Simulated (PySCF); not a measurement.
Fill in the blanks.

Compound: C6H9NS.
SMILES: `[H]/N=C\[C@H]1CCC(=S)C1`

```tsv
property	level	value
point group	PBE0-D3(BJ)/def2-SVP	C1
rotational constants A, B, C	PBE0-D3(BJ)/def2-SVP	3.620, 0.986, 0.889 GHz
dipole moment	PBE0/def2-SVPD	?
HOMO energy	PBE0/def2-SVPD	?
LUMO energy	PBE0/def2-SVPD	?
lowest singlet excitation	TDDFT PBE0/def2-SVPD	2.48 eV (501 nm, f = 0.000)
strongest line among the 6 lowest singlet transitions	TDDFT PBE0/def2-SVPD	S5 at 5.51 eV (225 nm, f = 0.247)
static isotropic polarisability	PBE0/def2-SVPD	98.3 au
electronic spatial extent ⟨r²⟩ about the centre of nuclear charge	PBE0/def2-SVPD	1324 bohr²
```

Electronic properties: PySCF, gas phase, density fitting. One conformer (not necessarily the lowest) at the PBE0-D3(BJ)/def2-SVP geometry, without solvent, vibrations or thermal averaging.

Q: Give the dipole moment.

A: 3.30 D.

Q: What is the HOMO energy?

A: -6.49 eV.

Q: What is the LUMO energy?

A: -2.27 eV.

 1 of the 6 computed singlets lies in the visible range (750 to 380 nm, 1.65 to 3.26 eV), with an oscillator strength of 0.000. The principal polarisabilities are 79.2, 87.7 and 128.1 au; their mean is the isotropic value. With B = h/(8π²I), that is 505.379 GHz u Å² over I, the principal moments of inertia are 139.6, 512.4 and 568.5 u Å² (most abundant isotopes). In atomic units the dipole is 1.30 e·bohr (1 au = 2.5417 D).

Wall-clock times with 17 atoms in the input: TDDFT PBE0/def2-SVPD, 61 s; PBE0-D3(BJ)/def2-SVP geometry optimisation, 74 s. They ran on one thread (processor not recorded). Each time covers all that its run computed.
